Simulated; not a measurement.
Born–Oppenheimer molecular dynamics of BCl$_{2}$H$_{4}$N (8 atoms, charge 0, multiplicity 1). It starts at the highest image of a converged band, a first-order saddle point between two minima.

Computed with RKS revPBE-D4/def2-SVP.

```yaml
ensemble: NVE (velocity Verlet)
time_step: 0.5 fs
steps_asked: 200
starting_velocities_drawn_for: 100 K
seed: 5406
```

Frames 1 fs apart, positions in Å.

Velocities at 45 fs (Å/ps):

```
B 0.99 4.84 -2.43
N -0.23 -0.42 -1.70
H -1.38 -10.52 23.46
H -3.95 -20.37 0.77
Cl -1.79 -0.17 0.72
Cl 2.11 0.16 1.51
H 4.43 -8.10 4.25
H -17.79 -7.02 -57.41
```

```xyz
8
Properties=species:S:1:pos:R:3 time_fs=45 energy_less_start_eV=-0.216 T=377
B -0.145 0.795 -0.032
N -0.052 0.096 1.886
H -1.031 -0.273 1.769
H 0.842 -0.349 1.605
Cl 1.567 -0.021 -0.542
Cl -1.605 -0.526 -0.546
H -0.388 1.928 -0.117
H 0.112 0.570 2.808
8
Properties=species:S:1:pos:R:3 time_fs=46 energy_less_start_eV=-0.261 T=434
B -0.144 0.798 -0.034
N -0.052 0.096 1.884
H -1.026 -0.286 1.793
H 0.833 -0.374 1.607
Cl 1.565 -0.021 -0.541
Cl -1.603 -0.526 -0.545
H -0.384 1.925 -0.114
H 0.093 0.565 2.749
8
Properties=species:S:1:pos:R:3 time_fs=47 energy_less_start_eV=-0.279 T=462
B -0.143 0.797 -0.036
N -0.053 0.096 1.881
H -1.008 -0.307 1.819
H 0.816 -0.406 1.610
Cl 1.562 -0.020 -0.540
Cl -1.600 -0.525 -0.543
H -0.381 1.936 -0.110
H 0.074 0.570 2.700
8
Properties=species:S:1:pos:R:3 time_fs=48 energy_less_start_eV=-0.422 T=645
B -0.141 0.793 -0.038
N -0.054 0.096 1.874
H -0.982 -0.334 1.846
H 0.789 -0.445 1.615
Cl 1.560 -0.019 -0.539
Cl -1.597 -0.524 -0.541
H -0.379 1.956 -0.107
H 0.060 0.597 2.680
8
Properties=species:S:1:pos:R:3 time_fs=49 energy_less_start_eV=-0.641 T=922
B -0.139 0.785 -0.039
N -0.056 0.096 1.864
H -0.954 -0.368 1.872
H 0.757 -0.488 1.625
Cl 1.556 -0.019 -0.538
Cl -1.594 -0.522 -0.539
H -0.377 1.980 -0.104
H 0.051 0.644 2.687
8
Properties=species:S:1:pos:R:3 time_fs=50 energy_less_start_eV=-0.732 T=1040
B -0.137 0.774 -0.039
N -0.057 0.096 1.852
H -0.929 -0.410 1.898
H 0.723 -0.534 1.638
Cl 1.553 -0.017 -0.537
Cl -1.590 -0.520 -0.537
H -0.373 2.000 -0.101
H 0.047 0.701 2.705
8
Properties=species:S:1:pos:R:3 time_fs=51 energy_less_start_eV=-0.700 T=1001
B -0.135 0.762 -0.039
N -0.059 0.098 1.840
H -0.910 -0.457 1.925
H 0.690 -0.581 1.656
Cl 1.549 -0.016 -0.536
Cl -1.586 -0.517 -0.535
H -0.366 2.013 -0.097
H 0.045 0.753 2.715
8
Properties=species:S:1:pos:R:3 time_fs=52 energy_less_start_eV=-0.654 T=943
B -0.134 0.748 -0.038
N -0.060 0.101 1.828
H -0.896 -0.504 1.953
H 0.661 -0.626 1.680
Cl 1.545 -0.014 -0.535
Cl -1.581 -0.514 -0.533
H -0.357 2.012 -0.092
H 0.045 0.791 2.707
8
Properties=species:S:1:pos:R:3 time_fs=53 energy_less_start_eV=-0.667 T=960
B -0.132 0.733 -0.037
N -0.062 0.104 1.816
H -0.885 -0.545 1.981
H 0.639 -0.665 1.708
Cl 1.541 -0.012 -0.534
Cl -1.577 -0.511 -0.530
H -0.344 1.997 -0.086
H 0.046 0.809 2.678
8
Properties=species:S:1:pos:R:3 time_fs=54 energy_less_start_eV=-0.752 T=1069
B -0.132 0.717 -0.035
N -0.065 0.109 1.804
H -0.872 -0.574 2.007
H 0.622 -0.693 1.742
Cl 1.536 -0.010 -0.533
Cl -1.572 -0.507 -0.528
H -0.330 1.968 -0.080
H 0.049 0.809 2.629
8
Properties=species:S:1:pos:R:3 time_fs=55 energy_less_start_eV=-0.855 T=1199
B -0.131 0.699 -0.032
N -0.068 0.112 1.793
H -0.858 -0.585 2.031
H 0.610 -0.707 1.778
Cl 1.532 -0.008 -0.532
Cl -1.567 -0.503 -0.526
H -0.313 1.928 -0.073
H 0.053 0.793 2.567
8
Properties=species:S:1:pos:R:3 time_fs=56 energy_less_start_eV=-0.895 T=1251
B -0.131 0.679 -0.028
N -0.072 0.114 1.782
H -0.843 -0.578 2.051
H 0.604 -0.705 1.816
Cl 1.527 -0.005 -0.531
Cl -1.562 -0.499 -0.524
H -0.296 1.881 -0.065
H 0.060 0.773 2.504
```

Of the whole run (100 fs, mean temperature of the second half 1213 K): The conserved energy stayed within 0.52 meV per atom of its start (net change 0.22 meV per atom), so the integration is sound. The kinetic energy rose, since the run started high on the potential surface and went downhill. It ends in pieces (BCl2H + H3N), so much of that is their flight and rotation, not heat. A run of 0.1 ps of so small a system gives no equilibrium averages. The orbitals stay closed-shell, which can raise the energy where a bond breaks towards radicals; this wasn't checked here.

The run took 3.6 min on 2 threads of Arm Neoverse V2, with other jobs on the host, peak memory 0.11 GiB.
